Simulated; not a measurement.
The numbers below are computed, except where a source is named.
Species: Po62+. Configuration: [Ar] 3d4 (the NIST ground configuration). Level of theory: scalar-relativistic Kohn-Sham, exchange-only LDA, spin-polarised, spherical densities, point nucleus; open shells are filled with parallel spins first (spin-orbit coupling, left out, can overturn this in heavy ions) (a radial shooting solver on a logarithmic mesh with Libxc functionals).

Unscreened Slater integrals over Kohn-Sham orbitals (eV). They are taken over the spin-up orbitals. Empty in this configuration: 4s.

\begin{tabular}{lr}
integral & value \\ \hline
F0(3d,3d) & 170.90 \\
F2(3d,3d) & 88.398 \\
F4(3d,3d) & 57.200 \\
F0(3d,3p) & 158.63 \\
F2(3d,3p) & 76.064 \\
G1(3d,3p) & 80.720 \\
G3(3d,3p) & 54.202 \\
F0(3d,3s) & 158.67 \\
G2(3d,3s) & 64.192 \\
F0(3d,2p) & 216.17 \\
F2(3d,2p) & 65.727 \\
G1(3d,2p) & 62.042 \\
G3(3d,2p) & 35.736 \\
F0(3d,4s) & 98.729 \\
G2(3d,4s) & 9.7050 \\
F0(3p,3p) & 151.66 \\
F2(3p,3p) & 75.638 \\
F0(3p,3s) & 151.41 \\
G1(3p,3s) & 98.552 \\
F0(3p,2p) & 201.28 \\
F2(3p,2p) & 51.382 \\
G0(3p,2p) & 20.726 \\
G2(3p,2p) & 22.861 \\
F0(3p,4s) & 96.717 \\
G1(3p,4s) & 10.277 \\
F0(3s,3s) & 151.51 \\
F0(3s,2p) & 198.14 \\
G1(3s,2p) & 20.677 \\
F0(3s,4s) & 96.684 \\
G0(3s,4s) & 7.9134 \\
F0(2p,2p) & 418.28 \\
F2(2p,2p) & 197.03 \\
F0(2p,4s) & 111.65 \\
G1(2p,4s) & 6.3376 \\
F0(4s,4s) & 79.070 \\
\end{tabular}

Derived for the open shells (J is the average intra-shell exchange parameter used in DFT+U). 3d: Racah B = F2/49 - 5 F4/441 = 1.156 eV, C = 35 F4/441 = 4.540 eV, C/B = 3.93, F4/F2 = 0.647, J = (F2 + F4)/14 = 10.40 eV.

Time and hardware: the calculation behind this took 0.15 s of wall time on one thread (processor not recorded).
